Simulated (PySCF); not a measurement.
**Quadrupole couplings in (Me)2Hf(OSiH2)2O**

Geometry (Å), atoms numbered from 1 in this order:
```xyz
18

Hf   -0.159    0.740    0.008
C    -0.365    2.002   -1.812
C    -0.497    2.001    1.808
O     1.565   -0.179    0.065
Si    1.974   -1.794    0.061
O     0.567   -2.678    0.017
Si   -1.078   -2.444   -0.038
O    -1.360   -0.802   -0.028
H    -1.414    2.304   -1.985
H     0.222    2.935   -1.698
H    -0.012    1.514   -2.737
H     0.332    2.719    1.955
H    -0.600    1.433    2.749
H    -1.420    2.600    1.690
H     2.780   -2.104   -1.151
H     2.717   -2.127    1.305
H    -1.697   -3.067    1.163
H    -1.612   -3.036   -1.293
```

Level of theory for the field gradients with picture change: PBE0/pcSseg-1 (x2c-TZVPall-2c with s functions decontracted on Hf, pcSseg-1 with s functions decontracted on Si), two-component X2C with spin–orbit coupling (screened-nuclear two-electron part), no solvent, finite nuclei, PBE0-D3(BJ)/def2-SVP geometry (PySCF 2.14.0).

Quadrupole moments (barn): 177Hf 3.37, 17O -0.02558. Density functionals give field gradients at transition metals only roughly, most of all for d10 centres.

(1) Give Vzz, the asymmetry η and eQq/h.

(2) What do the heavy atoms' gradients become without picture change?

Answers

(1) 
```json
{"nucleus": "177Hf", "atoms": "Hf1", "Vzz (au)": "2.692", "η": "0.08", "eQq/h (MHz)": "2131.4"}
{"nucleus": "17O", "atoms": "O4/O8", "Vzz (au)": "0.637", "η": "0.12", "eQq/h (MHz)": "-3.83"}
{"nucleus": "17O", "atoms": "O6", "Vzz (au)": "1.078", "η": "0.35", "eQq/h (MHz)": "-6.48"}
```

(2) 
```
atoms  with picture change  without
  Hf1                2.692    2.681
```

Vzz in au. Without picture change the untransformed operator acts on decoupled orbitals, whose amplitude near the nucleus is too large, though p and d parts of opposite sign can make the total fall.

Timing: the PySCF run behind this (18 atoms in its input) took 16 min on one thread of Arm Neoverse V1, with a peak memory of 2.5 GiB. The host was shared, so the time is rough.
